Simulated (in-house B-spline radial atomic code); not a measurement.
## Removing one electron from Bh101+

Closed shell [He] 2s2 (2p1/2)2. Computed with a B-spline radial code for spherical atoms: Koopmans values of Dirac-Hartree-Fock plus a diagonal self-energy, in second order or with its direct term screened (direct RPA, with the hole-particle interaction, or full time-dependent Hartree-Fock), linearised in energy; no-pair Dirac-Coulomb Hamiltonian, finite nucleus. Shifts add to the Koopmans value (the ΔSCF shift is orbital relaxation alone); the final value takes TDHF screening with Breit and QED.

The shells are closed in jj coupling only; the real ground state mixes other jj configurations.

Command:
```bash
python run_mb.py task.json out
```
Settings (nuclear radius in fm, box in bohr, cutoff in hartree; a minus after a letter marks j = l - 1/2):
```
basis_form          2
Z                   107
core_configuration  [He] 2s2 2p-2
rms_radius          5.97332
mass_number         270
speed_of_light      137.036
box_radius          1.565
lmax                7
intervals           54
virtual_cutoff      45796.0
```

Time taken, with all properties: 2.4 s on 1 thread of Arm Neoverse N1, with other jobs on the host.

Energies in eV:

```csv
subshell,Koopmans,ΔSCF shift,second order,direct RPA,hole-particle,TDHF,Breit + QED,final
2p1/2,46289.75,-2.852,?,?,?,?,?,?
2s1/2,46784.35,-1.705,-0.679,-0.637,-0.703,-0.706,-172.139,46611.50
```

Task: What does the self-energy do to 2p1/2?

Result: It shifts the removal energy by -0.433 eV in second order, -0.319 with direct RPA, -0.436 with the hole-particle term and -0.449 with TDHF screening (quasi-particle weight 1.000); Breit and QED add -188.493 eV. The final value is 46100.80 eV, against 46100 ± 500 eV (NIST, tabulated theory).
